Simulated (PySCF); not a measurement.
Isomers of C5H8O2.

All values: PBE0/def2-SVPD (PySCF) at GFN2-xTB geometries, gas phase, one conformer each. Core orbitals are frozen in the response; Δα² is half the sum of the squared differences of the principal polarisabilities.

Question: Rank by polarisability anisotropy Δα, highest first.
A. `[CH3:1][C:2](=[O:3])[C@H:4]1[CH2:5][CH2:6][O:7]1` with C1–C2–C4–C5 -115°
B. `[CH2:1]=[CH:2][O:3][C:4](=[CH2:5])[CH2:6][OH:7]` with C1–C2–O3–C4 160°, C2–O3–C4–C5 -21°, O3–C4–C6–O7 -53°, C4–C6–O7–H 51°
C. `[CH3:1][O:2][C@@H:3]1[CH:4]=[CH:5][O:6][CH2:7]1` with C1–O2–C3–C4 -76°
D. `[CH3:1]/[CH:2]=[CH:3]\[C:4](=[O:5])[O:6][CH3:7]` with C2–C3–C4–O5 0°, C3–C4–O6–C7 180°
E. `[CH3:1][O:2][C:3]1([CH:4]=[O:5])[CH2:6][CH2:7]1` with C1–O2–C3–C4 -78°, O2–C3–C4–O5 178°

Answer: D (6.54 Å³), B (4.98 Å³), C (3.42 Å³), A (2.41 Å³), E (2.06 Å³).

Question: Rank by HOMO–LUMO gap, highest first.
A. `[CH3:1][O:2][C@@H:3]1[CH:4]=[CH:5][O:6][CH2:7]1` with C1–O2–C3–C4 -76°
B. `[CH3:1]/[CH:2]=[CH:3]\[C:4](=[O:5])[O:6][CH3:7]` with C2–C3–C4–O5 0°, C3–C4–O6–C7 180°
C. `[CH3:1][O:2]/[CH:3]=[CH:4]/[C:5]([CH3:6])=[O:7]` with C1–O2–C3–C4 0°, C3–C4–C5–C6 0°
D. `[CH3:1][O:2][C:3]1([CH:4]=[O:5])[CH2:6][CH2:7]1` with C1–O2–C3–C4 -78°, O2–C3–C4–O5 178°

Answer: A (6.94 eV), B (6.62 eV), D (6.34 eV), C (5.98 eV).

Question: Rank by mean static polarisability, highest first.
A. `[CH3:1][O:2][C@@H:3]1[CH:4]=[CH:5][O:6][CH2:7]1` with C1–O2–C3–C4 -76°
B. `[CH3:1][O:2]/[CH:3]=[CH:4]\[CH2:5][CH:6]=[O:7]` with C1–O2–C3–C4 -171°, C3–C4–C5–C6 -100°, C4–C5–C6–O7 -128°
C. `[CH3:1][C:2](=[O:3])[C@H:4]1[CH2:5][CH2:6][O:7]1` with C1–C2–C4–C5 -115°

Answer: B (10.67 Å³), A (9.80 Å³), C (9.40 Å³).

All values together:

| SMILES | μ (D) | HOMO (eV) | LUMO (eV) | α (Å³) | Δα (Å³) |
| --- | --- | --- | --- | --- | --- |
| CC(=O)[C@H]1CCO1 | 2.30 | -7.06 | -0.68 | 9.40 | 2.41 |
| CO[C@@H]1C=COC1 | 1.71 | -6.56 | 0.38 | 9.80 | 3.42 |
| CO/C=C\CC=O | 4.74 | -6.72 | -0.73 | 10.67 | 6.33 |
| COC1(C=O)CC1 | 2.61 | -7.35 | -1.01 | 9.66 | 2.06 |
| CO/C=C/C(C)=O | 3.65 | -7.18 | -1.20 | 10.65 | 6.33 |
| C/C=C\C(=O)OC | 1.31 | -7.85 | -1.22 | 10.48 | 6.54 |
| C=COC(=C)CO | 1.68 | -6.89 | -0.20 | 10.81 | 4.98 |

Conformers: `[CH3:1][C:2](=[O:3])[C@H:4]1[CH2:5][CH2:6][O:7]1` with C1–C2–C4–C5 -115°; `[CH3:1][O:2][C@@H:3]1[CH:4]=[CH:5][O:6][CH2:7]1` with C1–O2–C3–C4 -76°; `[CH3:1][O:2]/[CH:3]=[CH:4]\[CH2:5][CH:6]=[O:7]` with C1–O2–C3–C4 -171°, C3–C4–C5–C6 -100°, C4–C5–C6–O7 -128°; `[CH3:1][O:2][C:3]1([CH:4]=[O:5])[CH2:6][CH2:7]1` with C1–O2–C3–C4 -78°, O2–C3–C4–O5 178°; `[CH3:1][O:2]/[CH:3]=[CH:4]/[C:5]([CH3:6])=[O:7]` with C1–O2–C3–C4 0°, C3–C4–C5–C6 0°; `[CH3:1]/[CH:2]=[CH:3]\[C:4](=[O:5])[O:6][CH3:7]` with C2–C3–C4–O5 0°, C3–C4–O6–C7 180°; `[CH2:1]=[CH:2][O:3][C:4](=[CH2:5])[CH2:6][OH:7]` with C1–C2–O3–C4 160°, C2–O3–C4–C5 -21°, O3–C4–C6–O7 -53°, C4–C6–O7–H 51°.

Time and hardware: 7 timed runs behind this (TDDFT PBE0/def2-SVPD; inputs of 15 atoms) needed 19 to 34 s of wall time each (median 31 s), on one thread of various AMD EPYC, Arm Neoverse and Intel Xeon processors. The hosts were shared, so the times are rough.
